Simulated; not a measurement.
Program: an electronic-structure code. Geometries: PBE0-D4/def2-TZVP. ΔE: electronic, gas phase. CCSD(T)/CBS adds triple-zeta CCSD(T) − MP2 to the extrapolated MP2 energy (def2 sets, frozen cores). This one scheme is used for every species. DFT in def2-TZVPP. Each species was taken in one conformer, which may not be the lowest.

`C[Si](N)(O)O[SiH3]` + H₂ → `C[SiH](O)O[SiH3]` + NH₃  (hydrogenolysis of the Si–N bond)

```tsv
level	ΔE (kJ/mol)	difference from CCSD(T)/CBS
PBE0-D4	49.2	-3.1
ωB97M-V	53.6	1.3
B2PLYP	47.1	-5.2
PBE	42.2	-10.1
PBE0	43.3	-9.0
SCS-MP2/def2-TZVPP	50.5	-1.8
CCSD/def2-TZVPP	47.7	-4.6
SCS-MP2/def2-QZVPP	51.4	-0.9
HF/CBS(def2)	37.1	-15.2
MP2/CBS(def2)	57.4	5.1
CCSD(T)/CBS	52.3	0
```

Largest T1 diagnostic among the species: 0.011.

The D4 term adds +10.8 kJ/mol with B3LYP and +5.9 kJ/mol with PBE0; it sums over pairs of atoms, weighted by their polarisabilities, and B3LYP, whose exchange is more repulsive, gets the larger term. In def2-TZVPP, CCSD(T) changes the Hartree–Fock value by +14.0 kJ/mol (the triples alone add +3.2 kJ/mol) and MP2 changes it by +19.2 kJ/mol.

B3LYP here is the variant with VWN-RPA as its local correlation; programs differ in this.

CCSD(T)/CBS has its own doubt, a few kJ/mol and more with outer-core shells, so smaller differences from it don't rank the levels.

Wall times of runs on species here (2 to 15 atoms): B97M-V/def2-TZVPP single point (2 runs), 0.15 to 1.2 s each on 2 threads; PBE0-D4/def2-TZVP relaxation (4 runs), 0.15 s to 1.9 min each on 2 threads, plus one NVIDIA H100 GPU for 2 of the runs. The processor was AMD EPYC 7R13 (where recorded). Some hosts and some GPUs were shared, so the times are rough. The program was a development build.
